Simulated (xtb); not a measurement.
Input for xtb:
```
$ xtb mol.xyz --gfn 0 --chrg 0 --uhf 3 --json

# file mol.xyz
5

N     -1.58263000    -0.00053854     0.04940306
C     -0.36981097    -0.48496081     0.00133664
S      1.09135866     0.15905915    -0.03072676
H     -1.79109446     0.99541301     0.07687985
H     -2.37336827    -0.62682478     0.06090696
```

The run sets three unpaired electrons: the quartet, an excited state of this radical (its ground state is a doublet), at a fixed geometry that isn't relaxed for it.

Task: What does this run give for the partial charges in atom order, total energy?

Result: 
partial charges in atom order: N1 -1.10, C2 0.33, S3 -0.07, H4 0.42, H5 0.42
total energy: -9.1829 Eh
